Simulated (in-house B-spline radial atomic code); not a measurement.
A run on Pa that did not converge. Method: scalar-relativistic (X2C) Hartree-Fock with fractional occupations, spin-polarised, spherical fractional occupations, Fermi nucleus of rms radius 5.69952 fm; computed with an all-electron radial atomic-structure program (B-spline basis).

Command:
```bash
python run_scf.py task.json out
```
Settings (nuclear radius in fm, mass in u):
```
Z                91
configuration    [Rn] 5f2 6d1 7s2
hamiltonian      x2c
method           hf,
spin_polarised   True
nucleus          fermi
rms_radius       5.69952
atomic_mass      231.03588
speed_of_light   137.035999084
```

First and last ten iterations of the last attempt (damped for 15 steps, keeping 80 % of the old Fock matrix, then DIIS):
```
 iter        energy (Eh)    residual
    1      -27203.476535    1.36e+00
    2      -27205.758129    1.43e-01
    3      -27206.261739    1.01e-01
    4      -27206.552420    7.03e-02
    5      -27206.719296    4.79e-02
    6      -27206.814357    3.39e-02
    7      -27206.867967    2.60e-02
    8      -27206.897849    1.98e-02
    9      -27206.914323    1.51e-02
   10      -27206.923446    1.14e-02
  111      -27206.238343    6.23e-02
  112      -27206.238965    6.23e-02
  113      -27206.240434    6.22e-02
  114      -27206.237798    6.24e-02
  115      -27206.235312    6.25e-02
  116      -27206.234543    6.26e-02
  117      -27206.233753    6.26e-02
  118      -27206.232717    6.27e-02
  119      -27206.234767    6.26e-02
  120      -27206.925764    8.17e-03
 not converged after 120 iterations
```

The smallest residual met was 7.9e-03; the threshold is about 9e-07. No energy from this run should be used. Run time, properties included: 9.4 s on 1 thread of Arm Neoverse V1, with other jobs on the host.
